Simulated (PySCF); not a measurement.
C3H7FSi.
SMILES with atom numbers: `[CH2:1]=[CH:2][CH2:3][SiH2:4][F:5]` (hydrogens: H6, H7 on C1; H8 on C2; H9, H10 on C3; H11, H12 on Si4)

The same species was optimised twice, with GFN2-xTB and with PBE0-D3(BJ)/def2-SVP (PySCF), and the same property calculations (PySCF, gas phase) were run on both structures.

```tsv
coordinate	GFN2-xTB	PBE0-D3(BJ)/def2-SVP	change
Si4–H12 (Å)	1.456	1.491	+0.035
Si4–H11 (Å)	1.455	1.489	+0.034
C3–Si4 (Å)	1.903	1.877	-0.026
C1–H6 (Å)	1.078	1.095	+0.017
C1–H7 (Å)	1.076	1.093	+0.017
Si4–F5 (Å)	1.614	1.630	+0.016
C1=C2 (Å)	1.321	1.336	+0.015
C2–H8 (Å)	1.082	1.097	+0.015
C3–H10 (Å)	1.092	1.102	+0.010
C3–H9 (Å)	1.093	1.103	+0.010
C2–C3 (Å)	1.489	1.495	+0.006
H11–Si4–H12 (°)	114.3	110.5	-3.8
C2–C3–Si4 (°)	112.1	108.6	-3.5
C3–Si4–F5 (°)	106.5	109.9	+3.4
F5–Si4–H12 (°)	104.6	107.9	+3.3
F5–Si4–H11 (°)	105.1	107.9	+2.8
C3–Si4–H11 (°)	112.5	110.1	-2.4
C3–Si4–H12 (°)	112.8	110.5	-2.3
C2–C3–H9 (°)	109.4	111.7	+2.3
C1–C2–C3–Si4 (°)	-108	-97	+11
C2–C3–Si4–F5 (°)	-179	-173	+6
```

Rotational constants: A = 13097, B = 1690, C = 1638 MHz (GFN2-xTB) against A = 12898, B = 1736, C = 1672 MHz (PBE0-D3(BJ)/def2-SVP). Point groups within 0.08 Å: C1 and C1.

On the GFN2-xTB structure: lowest singlet, TDDFT (eV) 6.58 [CAM-B3LYP/def2-SVPD]; isotropic polarisability (au) 62.4 [CAM-B3LYP/def2-SVPD]; HOMO (eV) -8.78 [CAM-B3LYP/def2-SVPD]; LUMO (eV) 0.75 [CAM-B3LYP/def2-SVPD]; dipole (D) 1.65 [CAM-B3LYP/def2-SVPD]; C1s of C1 (eV) 290.13 [delta-SCF UKS SCAN, pcX-2 on the ionised atom, pcseg-1 elsewhere, spin-free X2C]; C1s of C2 (eV) 290.81 [delta-SCF UKS SCAN, pcX-2 on the ionised atom, pcseg-1 elsewhere, spin-free X2C]; C1s of C3 (eV) 290.57 [delta-SCF UKS SCAN, pcX-2 on the ionised atom, pcseg-1 elsewhere, spin-free X2C]; Si1s of Si4 (eV) 1847.64 [delta-SCF UKS SCAN, pcX-2 on the ionised atom, pcseg-1 elsewhere, spin-free X2C]; Si2p of Si4 (eV) 107.99 [delta-SCF UKS SCAN, pcX-2 on the ionised atom, pcseg-1 elsewhere, spin-free X2C]; F1s of F5 (eV) 692.08 [delta-SCF UKS SCAN, pcX-2 on the ionised atom, pcseg-1 elsewhere, spin-free X2C].

Task: What do these properties become on the PBE0-D3(BJ)/def2-SVP structure?

Result: 
```
                                    property                                                                            level  on GFN2-xTB  on PBE0-D3(BJ)/def2-SVP  change
                  lowest singlet, TDDFT (eV)                                                              CAM-B3LYP/def2-SVPD         6.58                     6.68   +0.10
               isotropic polarisability (au)                                                              CAM-B3LYP/def2-SVPD         62.4                     63.5    +1.1
                                   HOMO (eV)                                                              CAM-B3LYP/def2-SVPD        -8.78                    -8.78    0.00
                                   LUMO (eV)                                                              CAM-B3LYP/def2-SVPD         0.75                     0.75    0.00
                                  dipole (D)                                                              CAM-B3LYP/def2-SVPD         1.65                     1.63   -0.02
energy, GFN2-xTB geometry as zero (kcal/mol)                                                              CAM-B3LYP/def2-SVPD          0.0                     -1.9    -1.9
                              C1s of C1 (eV)  delta-SCF UKS SCAN, pcX-2 on the ionised atom, pcseg-1 elsewhere, spin-free X2C       290.13                   290.27   +0.14
                              C1s of C2 (eV)  delta-SCF UKS SCAN, pcX-2 on the ionised atom, pcseg-1 elsewhere, spin-free X2C       290.81                   290.94   +0.13
                              C1s of C3 (eV)  delta-SCF UKS SCAN, pcX-2 on the ionised atom, pcseg-1 elsewhere, spin-free X2C       290.57                   290.69   +0.12
                            Si1s of Si4 (eV)  delta-SCF UKS SCAN, pcX-2 on the ionised atom, pcseg-1 elsewhere, spin-free X2C      1847.64                  1847.70   +0.06
                            Si2p of Si4 (eV)  delta-SCF UKS SCAN, pcX-2 on the ionised atom, pcseg-1 elsewhere, spin-free X2C       107.99                   108.03   +0.04
                              F1s of F5 (eV)  delta-SCF UKS SCAN, pcX-2 on the ionised atom, pcseg-1 elsewhere, spin-free X2C       692.08                   692.12   +0.04
```

The heavy atoms differ by 0.102 Å rms after alignment. Among all bonds Si4–H11 and Si4–H12 change most and about equally (+0.034 to +0.035 Å). Changes are differences of the printed values. Neither structure is proved a minimum here.

Conformer computed: `[CH2:1]=[CH:2][CH2:3][SiH2:4][F:5]`: C1–C2–C3–Si4 -97°, C2–C3–Si4–F5 -173°.

Cost: 5 timed runs behind this (inputs of 12 atoms) needed 34 to 82 s of wall time each (median 38 s), on one thread of Arm Neoverse N1 (where recorded). Among them: PBE0-D3(BJ)/def2-SVP geometry optimisation, 34 s; TDDFT CAM-B3LYP/def2-SVPD (2 runs), 36 to 38 s each. The times give a sense of scale, and aren't a controlled comparison. Some hosts were shared, so the times are rough.
